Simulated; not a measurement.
`C=C(F)[SiH2]S` → `C=C(F)S` + `[SiH2]` at 298.15 K and 1 bar (silylene formation by 1,1-elimination).

Program: an electronic-structure code. Geometries: PBE0-D4/def2-TZVP. ΔE: electronic, gas phase. CCSD(T)/CBS is the MP2 limit (def2-TZVPP, def2-QZVPP) plus CCSD(T) − MP2 in def2-TZVPP, frozen cores. This one scheme is used for every species. One conformer a species, not always the lowest.

```
        species  CCSD(T)/CBS energy (Eh)  H − E (kJ/mol)  S (J/(mol·K))
`C=C(F)[SiH2]S`               -865.75465           182.4          353.9
      `C=C(F)S`               -575.43615           129.4          292.9
       `[SiH2]`               -290.19011            40.6          207.5
```

H − E and S are ideal-gas, rigid-rotor, harmonic terms from PBE0-D4/def2-TZVP, for one conformer and one mirror image of each species. 1 Eh = 2625.50 kJ/mol, R = 8.31446 J/(mol·K).

Q: By hand: ΔE, ΔH, ΔS and ΔG.

A: ΔE = (-575.43615) + (-290.19011) − (-865.75465) = 0.12839 Eh = 337.1 kJ/mol. Δ(H − E) = 129.4 + 40.6 − 182.4 = -12.4, so ΔH = 324.7 kJ/mol. ΔS = 292.9 + 207.5 − 353.9 = 146.5 J/(mol·K). ΔG = 324.7 − 298.15 × (146.5)/1000 = 281.0 kJ/mol.

Q: By hand: the equilibrium constant, and the temperature at which ΔG would vanish if ΔH and ΔS stayed fixed.

A: log₁₀ K = −ΔG/(RT ln 10) = -49.2. ΔG = 0 at ΔH/ΔS = 2216 K.

The number of gas molecules changes by +1, which sets the sign of ΔS. A doubt of 5 kJ/mol in ΔE shifts log₁₀ K by 0.9 here. Other conformers and mirror images would add mixing entropy, several J/(mol·K) or more a flexible species. Modes under 60 cm⁻¹, often nearly free rotors, make the harmonic entropy too high. These are equilibria of isolated gas molecules and say nothing of rates. Largest T1 diagnostic: 0.014 (customary marks: 0.02 for closed shells, 0.045 for open ones).

Wall-clock times of runs on species here (3 to 10 atoms): PBE0-D4/def2-TZVPP single point (3 runs), 0.25 to 2.4 s each; MP2/def2-QZVPP single point (2 runs), 7 to 11 s each; PBE0-D4/def2-TZVP relaxation (3 runs), 1.3 to 20 s each; PBE0-D4/def2-TZVP vibrational analysis (3 runs), 0.9 to 66 s each. They ran on 2 to 4 threads of AMD EPYC 9R45 or Arm Neoverse V2 (where recorded). Some hosts were shared, and the program was a development build.
